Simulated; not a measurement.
Reactions of BClH2O (`OBCl`).

Calculated with an electronic-structure code (gas phase, PBE0-D4/def2-TZVP geometries, no zero-point term in ΔE). CCSD(T)/CBS adds triple-zeta CCSD(T) − MP2 to the extrapolated MP2 energy (def2 sets, frozen cores). Small cases extrapolate CCSD(T) itself. DFT in def2-TZVPP. Open shells (•) are unrestricted, without spin–orbit coupling. Elements past krypton have def2 core potentials. For Ga, In outer-core shells are correlated without core-valence functions, which leaves a few kJ/mol of doubt a bond. Scalar relativity is left out up to krypton. One conformer a species, not always the lowest. Close contacts that the SMILES don't draw, and that count in the energies: Ga···O 2.21 Å in `OB[NH][GaH2]`.

| reaction | ωB97M-V (kJ/mol) | r2SCAN-D4 (kJ/mol) |
| --- | --- | --- |
| `OBCl` + `NCS` → `OBNCS` + HCl | -25 | -25 |
| `OBCl` + `CC(=N)S` → `CC(=N)SBO` + HCl | 33 | 31 |
| `OBCl` + H₂S → `SBCl` + H₂O | 66 | 61 |
| `OBCl` + `[NH2][GaH2]` → `OB[NH][GaH2]` + HCl | -4 | 0 |
| `OBCl` + `CB[CH2][AlH2]` → `CBBO` + `[AlH2][CH2]Cl` | 248 | 253 |
| `OBCl` + `[OH]`• → `O[B]Cl`• + H₂O | -47 | -62 |
| `OBCl` + `S=C[NH][InH2]` → `OB(Cl)C=S` + `[NH2][InH2]` | 29 | 42 |
| `OBCl` + `C=CS` → `C=CSBO` + HCl | 31 | 30 |
| `OBCl` + ethylmethylamine → `CCN(C)BCl` + H₂O | -3 | -2 |
| `OBCl` + acetylene → `C#CBO` + HCl | 48 | 46 |

(1) Give the CCSD(T)/CBS values in the same order. (Best estimate.)

Largest T1 diagnostic: 0.018, for `S=C[NH][InH2]`.

Extrapolated directly: `OBCl` + H₂S → `SBCl` + H₂O.

## Answers

(1) The program gave: -25, 30, 59, -3, 245, -60, 25, 27, -12, 46 kJ/mol.

Wall-clock times of runs on species here (2 to 15 atoms): PBE0-D4/def2-TZVPP single point (25 runs), 0.2 to 20 s each on 2 to 4 threads, plus one NVIDIA H100 GPU for one of the runs; PBE0-D4/def2-TZVP vibrational analysis (21 runs), 0.8 s to 2.7 min each on 2 to 4 threads. They ran on various AMD EPYC, Arm Neoverse and Intel Xeon processors (where recorded). Some hosts and some GPUs were shared with other jobs. The program was a development build.
